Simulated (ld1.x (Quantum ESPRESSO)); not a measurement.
**Pseudopotential generation for tungsten: PAW, PBEsol, non-relativistic.**

W, PAW, made with ld1.x (Quantum ESPRESSO) 7.5 (PBEsol, non-relativistic). Core [Xe] 4f14, reference 5d4 6s2 6p0. Waves: 6s (bound): rcut 1.80, rcutus 2.50 bohr; 6s channel at -0.05 Ry: rcut 1.80, rcutus 2.50 bohr; 6p (bound, empty): rcut 3.70, rcutus 4.25 bohr; 6p channel at 0.5 Ry: rcut 3.70, rcutus 4.25 bohr; 5d (bound): rcut 2.00, rcutus 2.20 bohr; 5d channel at 1 Ry: rcut 2.00, rcutus 2.20 bohr. Local part: all-electron potential smoothed inside 1.85 bohr (lloc = -1). Core correction: Bessel-smoothed model core inside 1.95 bohr. Augmentation charge: BESSEL, radius 1.75 bohr.

All-electron outer shells of the reference configuration (PBEsol, non-relativistic, ld1.x):

```json
{"shell": "4f", "level (eV)": "-41.95", "outermost node (bohr)": "–", "outermost maximum (bohr)": "0.42"}
{"shell": "5p", "level (eV)": "-40.78", "outermost node (bohr)": "0.59", "outermost maximum (bohr)": "1.13"}
{"shell": "5d", "level (eV)": "-5.84", "outermost node (bohr)": "0.63", "outermost maximum (bohr)": "1.47"}
{"shell": "6s", "level (eV)": "-4.78", "outermost node (bohr)": "1.41", "outermost maximum (bohr)": "2.95"}
{"shell": "6p", "level (eV)": "-1.47", "outermost node (bohr)": "1.59", "outermost maximum (bohr)": "3.84"}
```

(1) Is a potential produced?

Answers

(1) No. ld1.x (Quantum ESPRESSO) 7.5 stopped with "new_paw_hamiltonian: negative rho": the pseudo-density turned negative during the self-consistent test, most likely because a state had been found with a wrong node count and its wave set to zero before. Before that it printed "Warning: n=1, l=0 expected 0 nodes, found 1".

Run time: the run behind this lasted 0.38 s of wall time on one thread (processor not recorded).
